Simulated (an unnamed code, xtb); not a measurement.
## Isomers of C5H5Cl3O in order of energy

7 gas-phase structures of C5H5Cl3O, from a drawn sample of its isomers (lower ones may exist). Each was relaxed with GFN2-xTB; where two conformers were screened, the lower at r2SCAN-D4/def2-SVP is listed:

A. `CCC(=C=O)C(Cl)(Cl)Cl`, a singlet
B. `C=C(C(C)=O)C(Cl)(Cl)Cl`, a singlet
C. `O[C@@H]1C=C(C(Cl)(Cl)Cl)C1`, a singlet
D. `C[C@@H]1OC=C1C(Cl)(Cl)Cl`, a singlet
E. `C[C@H](C=C=O)C(Cl)(Cl)Cl`, a singlet
F. `C=COC(=C)C(Cl)(Cl)Cl`, a singlet
G. `C=CC(=O)CC(Cl)(Cl)Cl`, a singlet

Task: Make a reasoned guess at their ranking by r2SCAN-D4/def2-SVP single-point energy.

Result: Calculated order at r2SCAN-D4/def2-SVP: E (0.0), A (2.2), G (2.7), B (3.5), D (22.7), C (23.9), F (25.3) kcal/mol. Less than 1 kcal/mol parts A and G; G and B, so the order within those pairs means little.

Energies above the lowest of each column, in kcal/mol; the last columns are at B3LYP-D3(BJ)/def2-SVP geometries and were run for some of them only (a dash: not run or not comparable):

```
structure  GFN2-xTB  HF/STO-3G  r2SCAN-D4/def2-SVP  B3LYP-D3(BJ)/def2-SVP  CCSD(T)/def2-SVP + ΔMP2/def2-TZVPP
        E       0.0        1.7                 0.0                    0.0                                 0.0
        A       1.2        0.0                 2.2                    2.3                                 3.9
        G      10.2        3.6                 2.7                    0.9                                 0.3
        B       7.9        4.5                 3.5                    1.5                                 1.5
        D      11.3        1.4                22.7                      –                                   –
        C      15.6        9.0                23.9                      –                                   –
        F      19.2       23.7                25.3                      –                                   –
```

CCSD(T)/def2-SVP + ΔMP2/def2-TZVPP puts E lowest of those it was run on, with G within 1 kcal/mol; HF/STO-3G picks A. CCSD(T)/def2-SVP + ΔMP2/def2-TZVPP orders those it was run on as E (0.0), G (0.3), B (1.5), A (3.9) kcal/mol. Less than 1 kcal/mol parts E and G, so the order within that pair means little. Flexible structures stand in one conformer each, not always the lowest. Frequencies (GFN2-xTB) were run for A, B, E, G alone. ΔMP2 is the change of the MP2 energy from the smaller to the larger basis.

Over these structures GFN2-xTB departs from r2SCAN-D4/def2-SVP by 5.5 kcal/mol on average once a common shift is removed. The r2SCAN-D4/def2-SVP energy: about 3 s on a shared host (unnamed code).

Hardware for the timed runs behind this: 4 threads of Arm Neoverse V2. The machines were shared, and the unnamed code was a development build.
